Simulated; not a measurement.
A short molecular-dynamics run on Co(CCH)(CO)4 (C6HCoO4).

```yaml
crystal:
  periodic: [false, false, false]
  atoms:
    - {symbol: Co, position_ang: [0.001167, 0.004946, -0.529181]}
    - {symbol: C, position_ang: [-0.002943, -0.012817, 1.367422]}
    - {symbol: C, position_ang: [-0.005900, -0.024073, 2.597110]}
    - {symbol: H, position_ang: [-0.008312, -0.034192, 3.678528]}
    - {symbol: C, position_ang: [0.004087, 0.022435, -2.308944]}
    - {symbol: O, position_ang: [0.005834, 0.033894, -3.462813]}
    - {symbol: C, position_ang: [1.790616, 0.002011, -0.318670]}
    - {symbol: O, position_ang: [2.926860, -0.000626, -0.120135]}
    - {symbol: C, position_ang: [-0.893492, 1.553141, -0.308527]}
    - {symbol: O, position_ang: [-1.461732, 2.535811, -0.103682]}
    - {symbol: C, position_ang: [-0.893928, -1.547082, -0.338529]}
    - {symbol: O, position_ang: [-1.462268, -2.533440, -0.152609]}
basis:
  gaussian: {orbitals: "6-31G*"}
hamiltonian: {xc: {name: revPBE}}
md: {timestep: 1 fs, n_steps: 15, ensemble: nvt_langevin, temperature: 700, initial_velocities: maxwell_boltzmann, friction: 0.01, seed: 573}
scf: {omitted_lower_state_checks: [starts]}
```

```sh
$ dft run in.yaml --threads 2 --pin off --events-out ev --progress --plain --max-ram 22528MiB --backend cuda --devices 0, --max-vram 18GiB
```

| step | time (fs) | potential energy (eV) | kinetic (eV) | T (K) |
| --- | --- | --- | --- | --- |
| 0 | 0.0 | -52042.7338 | 0.9953 | 642 |
| 1 | 1.0 | -52042.6651 | 1.0139 | 654 |
| 2 | 2.0 | -52042.5085 | 0.8051 | 519 |
| 3 | 3.0 | -52042.4711 | 0.7201 | 464 |
| 4 | 4.0 | -52042.5218 | 0.7523 | 485 |
| 5 | 5.0 | -52042.4967 | 0.7020 | 453 |
| 6 | 6.0 | -52042.4187 | 0.5822 | 375 |
| 7 | 7.0 | -52042.3732 | 0.5390 | 348 |
| 8 | 8.0 | -52042.3935 | 0.5429 | 350 |
| 9 | 9.0 | -52042.4378 | 0.5675 | 366 |
| 10 | 10.0 | -52042.4214 | 0.5733 | 370 |
| 11 | 11.0 | -52042.3026 | 0.5258 | 339 |
| 12 | 12.0 | -52042.1900 | 0.3721 | 240 |
| 13 | 13.0 | -52042.2048 | 0.3690 | 238 |
| 14 | 14.0 | -52042.2806 | 0.4658 | 300 |
| 15 | 15.0 | -52042.3245 | 0.5266 | 339 |

Velocities are drawn at the set temperature; a run this short doesn't reach equilibrium. Under Langevin dynamics the printed temperature counts 3N degrees of freedom, so it starts below the set value.

The 6-31G sets use Cartesian d functions.

Frames (Å, forces in eV/Å):

```xyz
12
time=0.0 fs
Co    0.001    0.005   -0.529    0.000    0.000    0.003
C    -0.003   -0.013    1.367    0.000   -0.002    0.189
C    -0.006   -0.024    2.597    0.000   -0.002    0.170
H    -0.008   -0.034    3.679    0.001    0.002   -0.239
C     0.004    0.022   -2.309   -0.001   -0.009    0.892
O     0.006    0.034   -3.463    0.001    0.009   -0.892
C     1.791    0.002   -0.319   -0.822    0.002   -0.212
O     2.927   -0.001   -0.120    0.922   -0.002    0.171
C    -0.893    1.553   -0.309    0.411   -0.709   -0.217
O    -1.462    2.536   -0.104   -0.461    0.797    0.176
C    -0.894   -1.547   -0.339    0.411    0.714   -0.203
O    -1.462   -2.533   -0.153   -0.461   -0.800    0.161
12
time=1.0 fs
Co    0.007    0.003   -0.528   -0.274    0.023    0.056
C    -0.002   -0.011    1.369   -0.016   -0.006    0.956
C    -0.017   -0.018    2.607    0.018    0.043   -2.948
H     0.001   -0.065    3.634    0.007   -0.052    2.098
C     0.004    0.026   -2.303    0.020   -0.046   -0.015
O     0.006    0.036   -3.465   -0.008    0.017   -0.051
C     1.784    0.002   -0.320   -0.702   -0.058   -0.195
O     2.920   -0.004   -0.122    1.045    0.019    0.187
C    -0.882    1.554   -0.312   -0.435    0.496    0.057
O    -1.471    2.543   -0.113    0.352   -0.489   -0.089
C    -0.891   -1.561   -0.336    1.093    1.966   -0.431
O    -1.466   -2.530   -0.148   -1.099   -1.911    0.375
12
time=2.0 fs
Co    0.013    0.001   -0.527   -0.577    0.093    0.105
C    -0.001   -0.009    1.370   -0.038   -0.007    1.496
C    -0.028   -0.012    2.614   -0.019    0.204   -5.183
H     0.008   -0.097    3.607    0.075   -0.229    3.792
C     0.004    0.031   -2.297    0.045   -0.109   -0.916
O     0.005    0.037   -3.466   -0.018    0.037    0.767
C     1.776    0.002   -0.321   -0.241   -0.116   -0.124
O     2.914   -0.007   -0.125    0.870    0.040    0.152
C    -0.871    1.555   -0.315   -1.241    1.579    0.293
O    -1.481    2.551   -0.123    1.127   -1.653   -0.312
C    -0.886   -1.574   -0.332    1.628    2.916   -0.619
O    -1.470   -2.527   -0.143   -1.610   -2.754    0.548
12
time=3.0 fs
Co    0.019   -0.001   -0.526   -0.882    0.182    0.127
C     0.000   -0.007    1.371   -0.060   -0.011    1.601
C    -0.038   -0.006    2.616    0.001    0.216   -4.738
H     0.013   -0.129    3.614    0.084   -0.258    3.251
C     0.004    0.035   -2.291    0.068   -0.170   -1.678
O     0.005    0.037   -3.468   -0.028    0.060    1.454
C     1.768    0.004   -0.323    0.395   -0.170   -0.024
O     2.909   -0.010   -0.127    0.538    0.062    0.090
C    -0.863    1.557   -0.319   -1.853    2.323    0.449
O    -1.490    2.557   -0.133    1.713   -2.472   -0.454
C    -0.881   -1.583   -0.329    1.788    3.225   -0.682
O    -1.474   -2.526   -0.137   -1.765   -2.987    0.602
12
time=4.0 fs
Co    0.025   -0.003   -0.525   -1.182    0.266    0.145
C     0.003   -0.003    1.373   -0.072   -0.018    1.256
C    -0.049    0.000    2.614    0.134   -0.070   -2.153
H     0.022   -0.160    3.652   -0.033    0.017    1.001
C     0.004    0.037   -2.287    0.093   -0.216   -2.225
O     0.006    0.036   -3.469   -0.039    0.077    1.949
C     1.760    0.007   -0.324    1.035   -0.209    0.073
O     2.905   -0.012   -0.129    0.207    0.081    0.031
C    -0.855    1.561   -0.323   -2.243    2.708    0.520
O    -1.497    2.560   -0.143    2.085   -2.925   -0.517
C    -0.874   -1.588   -0.326    1.477    2.795   -0.587
O    -1.480   -2.528   -0.130   -1.462   -2.504    0.509
12
time=5.0 fs
Co    0.030   -0.004   -0.525   -1.483    0.360    0.182
C     0.005   -0.001    1.377   -0.063   -0.026    0.560
C    -0.061    0.007    2.611    0.294   -0.436    0.504
H     0.030   -0.189    3.696   -0.200    0.372   -1.000
C     0.004    0.038   -2.285    0.129   -0.256   -2.574
O     0.008    0.036   -3.470   -0.056    0.092    2.267
C     1.753    0.009   -0.324    1.537   -0.229    0.139
O     2.900   -0.015   -0.131   -0.003    0.093   -0.006
C    -0.850    1.566   -0.326   -2.374    2.698    0.513
O    -1.504    2.561   -0.154    2.219   -3.003   -0.510
C    -0.867   -1.591   -0.323    0.893    1.978   -0.404
O    -1.487   -2.530   -0.123   -0.894   -1.643    0.328
12
time=6.0 fs
Co    0.035   -0.006   -0.524   -1.765    0.464    0.174
C     0.007    0.002    1.381   -0.043   -0.036   -0.145
C    -0.072    0.012    2.607    0.405   -0.711    2.307
H     0.034   -0.213    3.728   -0.332    0.641   -2.145
C     0.005    0.040   -2.286    0.164   -0.298   -2.469
O     0.011    0.035   -3.471   -0.072    0.108    2.192
C     1.748    0.011   -0.324    1.743   -0.229    0.153
O     2.895   -0.017   -0.132    0.054    0.096    0.004
C    -0.847    1.574   -0.330   -2.313    2.421    0.467
O    -1.511    2.561   -0.164    2.181   -2.831   -0.466
C    -0.858   -1.592   -0.321    0.223    1.080   -0.195
O    -1.493   -2.533   -0.116   -0.245   -0.704    0.122
12
time=7.0 fs
Co    0.040   -0.007   -0.523   -1.996    0.582    0.101
C     0.010    0.003    1.383   -0.038   -0.047   -0.502
C    -0.082    0.017    2.605    0.464   -0.853    3.007
H     0.034   -0.230    3.738   -0.401    0.777   -2.523
C     0.008    0.041   -2.291    0.174   -0.330   -1.854
O     0.014    0.035   -3.469   -0.075    0.118    1.663
C     1.744    0.013   -0.325    1.643   -0.201    0.120
O     2.889   -0.019   -0.134    0.377    0.084    0.059
C    -0.847    1.583   -0.334   -2.103    1.971    0.393
O    -1.517    2.560   -0.172    2.012   -2.496   -0.399
C    -0.849   -1.592   -0.321   -0.557    0.063    0.050
O    -1.500   -2.536   -0.109    0.499    0.332   -0.117
12
time=8.0 fs
Co    0.043   -0.009   -0.523   -2.161    0.697    0.005
C     0.014    0.005    1.383   -0.055   -0.054   -0.580
C    -0.092    0.024    2.605    0.476   -0.862    2.770
H     0.031   -0.238    3.722   -0.403    0.777   -2.237
C     0.011    0.041   -2.298    0.175   -0.341   -0.899
O     0.018    0.035   -3.467   -0.072    0.117    0.821
C     1.743    0.014   -0.325    1.286   -0.149    0.046
O     2.883   -0.021   -0.137    0.894    0.057    0.147
C    -0.850    1.593   -0.338   -1.657    1.226    0.268
O    -1.522    2.558   -0.182    1.619   -1.869   -0.285
C    -0.840   -1.591   -0.321   -1.249   -0.798    0.276
O    -1.504   -2.539   -0.103    1.148    1.200   -0.331
12
time=9.0 fs
Co    0.047   -0.010   -0.522   -2.263    0.795   -0.086
C     0.017    0.008    1.384   -0.088   -0.056   -0.488
C    -0.101    0.030    2.606    0.422   -0.702    1.718
H     0.021   -0.236    3.686   -0.324    0.605   -1.306
C     0.014    0.041   -2.305    0.173   -0.347    0.193
O     0.021    0.035   -3.465   -0.067    0.113   -0.154
C     1.743    0.014   -0.325    0.621   -0.080   -0.074
O     2.877   -0.022   -0.139    1.648    0.019    0.272
C    -0.855    1.603   -0.342   -0.980    0.196    0.102
O    -1.526    2.554   -0.192    1.001   -0.954   -0.130
C    -0.831   -1.590   -0.321   -1.732   -1.338    0.426
O    -1.506   -2.540   -0.099    1.588    1.750   -0.474
12
time=10.0 fs
Co    0.050   -0.011   -0.522   -2.334    0.882   -0.142
C     0.019    0.012    1.385   -0.125   -0.055   -0.361
C    -0.109    0.035    2.608    0.299   -0.365   -0.009
H     0.007   -0.228    3.641   -0.169    0.253    0.262
C     0.017    0.041   -2.312    0.174   -0.355    1.310
O     0.025    0.035   -3.462   -0.063    0.111   -1.173
C     1.746    0.013   -0.326   -0.198   -0.006   -0.215
O     2.872   -0.024   -0.142    2.510   -0.026    0.413
C    -0.861    1.614   -0.347   -0.159   -0.998   -0.084
O    -1.530    2.551   -0.203    0.243    0.130    0.046
C    -0.823   -1.591   -0.320   -2.029   -1.610    0.506
O    -1.508   -2.540   -0.095    1.850    2.038   -0.553
12
time=11.0 fs
Co    0.053   -0.012   -0.522   -2.409    0.945   -0.179
C     0.019    0.017    1.386   -0.149   -0.055   -0.296
C    -0.118    0.040    2.609    0.148    0.052   -1.885
H    -0.007   -0.219    3.601    0.008   -0.176    2.036
C     0.019    0.041   -2.318    0.171   -0.359    2.539
O     0.029    0.035   -3.459   -0.056    0.107   -2.317
C     1.748    0.011   -0.327   -0.991    0.064   -0.345
O     2.868   -0.025   -0.144    3.337   -0.068    0.547
C    -0.867    1.625   -0.352    0.759   -2.298   -0.283
O    -1.533    2.548   -0.215   -0.617    1.330    0.232
C    -0.816   -1.593   -0.319   -2.145   -1.641    0.525
O    -1.508   -2.539   -0.093    1.943    2.097   -0.575
12
time=12.0 fs
Co    0.056   -0.012   -0.522   -2.483    0.978   -0.221
C     0.018    0.021    1.386   -0.156   -0.059   -0.262
C    -0.128    0.045    2.609    0.087    0.248   -2.746
H    -0.020   -0.210    3.585    0.082   -0.375    2.844
C     0.024    0.041   -2.323    0.155   -0.357    3.612
O     0.032    0.036   -3.456   -0.045    0.104   -3.317
C     1.750    0.010   -0.330   -1.439    0.114   -0.408
O     2.866   -0.026   -0.146    3.823   -0.096    0.624
C    -0.873    1.633   -0.355    1.546   -3.388   -0.446
O    -1.536    2.547   -0.227   -1.356    2.344    0.377
C    -0.811   -1.594   -0.318   -2.077   -1.450    0.486
O    -1.506   -2.536   -0.091    1.863    1.937   -0.542
12
time=13.0 fs
Co    0.059   -0.012   -0.522   -2.568    0.994   -0.247
C     0.018    0.026    1.386   -0.143   -0.068   -0.309
C    -0.136    0.050    2.607    0.171    0.059   -1.938
H    -0.033   -0.206    3.600   -0.007   -0.180    2.073
C     0.029    0.040   -2.326    0.137   -0.355    4.045
O     0.035    0.038   -3.456   -0.040    0.105   -3.718
C     1.750    0.010   -0.334   -1.184    0.122   -0.346
O     2.868   -0.027   -0.147    3.627   -0.098    0.587
C    -0.878    1.638   -0.357    1.919   -3.903   -0.518
O    -1.540    2.547   -0.237   -1.698    2.809    0.433
C    -0.808   -1.597   -0.316   -1.815   -1.039    0.391
O    -1.501   -2.533   -0.089    1.601    1.553   -0.453
12
time=14.0 fs
Co    0.062   -0.012   -0.522   -2.675    1.012   -0.248
C     0.019    0.031    1.387   -0.116   -0.083   -0.413
C    -0.145    0.055    2.606    0.300   -0.311   -0.279
H    -0.045   -0.207    3.634   -0.155    0.203    0.511
C     0.033    0.040   -2.325    0.123   -0.362    3.772
O     0.038    0.039   -3.457   -0.039    0.110   -3.460
C     1.749    0.013   -0.340   -0.323    0.084   -0.174
O     2.872   -0.030   -0.147    2.853   -0.071    0.450
C    -0.881    1.639   -0.361    1.820   -3.780   -0.494
O    -1.545    2.550   -0.247   -1.587    2.659    0.403
C    -0.807   -1.601   -0.314   -1.380   -0.438    0.246
O    -1.495   -2.530   -0.088    1.180    0.976   -0.313
12
time=15.0 fs
Co    0.065   -0.012   -0.523   -2.785    1.033   -0.243
C     0.020    0.036    1.387   -0.098   -0.098   -0.413
C    -0.153    0.059    2.605    0.408   -0.636    1.201
H    -0.056   -0.207    3.676   -0.272    0.542   -0.964
C     0.037    0.039   -2.321    0.112   -0.368    2.888
O     0.040    0.041   -3.460   -0.038    0.114   -2.628
C     1.747    0.017   -0.346    0.802    0.011    0.056
O     2.878   -0.032   -0.146    1.821   -0.020    0.258
C    -0.884    1.637   -0.365    1.335   -3.127   -0.401
O    -1.552    2.554   -0.258   -1.104    1.999    0.312
C    -0.807   -1.604   -0.311   -0.837    0.272    0.073
O    -1.487   -2.527   -0.087    0.657    0.277   -0.141
```

It took 21 s on 2 threads of AMD EPYC 7R13 on a shared host and a share (18 GiB) of an NVIDIA H100 80GB HBM3, peak host memory 0.86 GiB.
